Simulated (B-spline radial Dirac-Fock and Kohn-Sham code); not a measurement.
# Two-hole binding energies of Bk⁺

System: the Bk⁺ ion, configuration [Rn] 5f8 6d1 7s1 (an excited configuration).

The run's input, task.json:

```json
{"items": [{
  "Z": 97,
  "q": 1,
  "cfg": [[1, 0, 2], [2, 0, 2], [2, 1, 6], [3, 0, 2], [3, 1, 6], [3, 2, 10], [4, 0, 2], [4, 1, 6], [4, 2, 10], [4, 3, 14], [5, 0, 2], [5, 1, 6], [5, 2, 10], [5, 3, 8], [6, 0, 2], [6, 1, 6], [6, 2, 1], [7, 0, 1]],
  "A": 247,
  "rrms": 5.8153,
  "do": ["binding", "quiet", "double"]
}]}
```

Launch: `python xray_run.py task.json out`

Calculated with a radial finite-basis atomic code, using multi-electron Dirac-Fock with separately optimised hole states, Breit and Lamb-shift corrections added in first order. U is the two-hole binding energy less the two single-hole energies, the effective repulsion of the holes after relaxation. Each two-hole energy is an average over J within one jj subconfiguration.

| holes | E(a) (eV) | E(b) (eV) | E(ab) (eV) | U (eV) |
| --- | --- | --- | --- | --- |
| 1s⁻¹ 2p3/2⁻¹ | 131566.0 | 19451.3 | 151494.8 | 477.5 |
| 2s⁻² | 25283.2 | 25283.2 | 50917.1 | 350.7 |
| 2s⁻¹ 2p1/2⁻¹ | 25283.2 | 24387.3 | 50011.8 | 341.3 |
| 2p3/2⁻¹ 3s⁻¹ | 19451.3 | 6571.1 | 26158.5 | 136.1 |
| 2p3/2⁻¹ 3p1/2⁻¹ | 19451.3 | 6164.7 | 25766.6 | 150.7 |
| 2p3/2⁻¹ 3d5/2⁻¹ | 19451.3 | 4146.6 | 23733.0 | 135.1 |
| 3p1/2⁻² | 6164.7 | 6164.7 | 12442.4 | 113.1 |
| 3d5/2⁻² | 4146.6 | 4146.6 | 8396.7 | 103.5 |
| 4d3/2⁻² | 976.6 | 976.6 | 1991.1 | 37.8 |
| 4d5/2⁻² | 920.0 | 920.0 | 1877.0 | 36.9 |
| 4f5/2⁻¹ 4f7/2⁻¹ | 529.8 | 514.9 | ? | ? |
| 5p3/2⁻² | 267.2 | 267.2 | 553.8 | 19.5 |
| 5d3/2⁻² | 151.5 | 151.5 | 321.2 | 18.2 |
| 5d3/2⁻¹ 5d5/2⁻¹ | 151.5 | 139.8 | 309.6 | 18.4 |

**Question.** Give the missing two-hole energy and U.

**Answer.** E(ab) = 1084.8 eV and U = 40.2 eV.
